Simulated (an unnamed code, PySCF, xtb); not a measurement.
Energy difference R1 → P1 + P2, each structure at its B3LYP-D3(BJ)/def2-SVP stationary point, reached from a drawn start (curvature not checked).
R1: Cl5H3NNb (SMILES [NH3+][Nb-]([Cl])([Cl])([Cl])([Cl])[Cl]), charge 0, multiplicity 1.
P1, Cl4H2NNb (SMILES [NH2][Nb]([Cl])([Cl])([Cl])[Cl]) (charge 0, multiplicity 1):
```xyz
8

N     -1.303     0.142     0.008
Nb     0.637    -0.070    -0.004
Cl     0.174    -2.356    -0.182
Cl     1.762    -0.347     1.990
Cl     0.681     2.263     0.175
Cl     1.772    -0.039    -2.011
H     -1.954    -0.638    -0.054
H     -1.769     1.044     0.078
```
P2, HCl (SMILES Cl) (charge 0, multiplicity 1):
```xyz
2

Cl     0.000     0.000     0.645
H      0.000     0.000    -0.645
```

P less R. No zero-point or thermal terms; no spin–orbit coupling.

Programs: unnamed code; PySCF for the D3/D4 terms; xtb for the GFN methods. Each number belongs to the level named beside it. Elements past Kr take the def2 small-core potentials, without spin–orbit coupling.

Question: One of these levels gives 1.333 eV for the reaction energy. Which?
A) BLYP-D3(BJ)/def2-TZVPP
B) HF/def2-SVP
C) GFN1-xTB
D) HF/def2-TZVPP

Answer: B, HF/def2-SVP. The others give 1.922 (GFN1-xTB), 1.143 (HF/def2-TZVPP), 1.492 (BLYP-D3(BJ)/def2-TZVPP)
